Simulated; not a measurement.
Species: F II. Configuration: [He] 2s2 2p4. Calculated with a radial shooting solver on a logarithmic mesh with Libxc functionals: Dirac Kohn-Sham, PBE, spin-unpolarised, spherical densities, finite nucleus; open shells fill j = l - 1/2 first; Fermi nuclear charge, rms radius 2.8976 fm.

Radial electron density D(r) = 4 pi r^2 rho(r):

r (bohr),D(r) (e/bohr)
0.005566,0.1614
0.006853,0.2388
0.008437,0.3515
0.01031,0.5065
0.01269,0.7349
0.01562,1.056
0.01923,1.498
0.02368,2.094
0.02892,2.841
0.03561,3.816
0.04384,4.988
0.05398,6.303
0.06646,7.645
0.08183,8.822
0.09995,9.563
0.1231,9.690
0.1515,9.027
0.1865,7.672
0.2297,6.013
0.2805,4.671
0.3454,4.031
0.4252,4.302
0.5236,5.126
0.6446,5.817
0.7873,5.802
0.9694,4.922
1.193,3.483
1.469,2.022
1.809,0.9454
2.21,0.3632
2.721,0.1023
3.35,0.02054

D(r) has 2 maxima, at r = 0.115, 0.710 bohr, and minima at 0.359 bohr, inside which lie 2.21 electrons.

Time and hardware: the run behind this needed 0.07 s of wall time on one thread (processor not recorded).
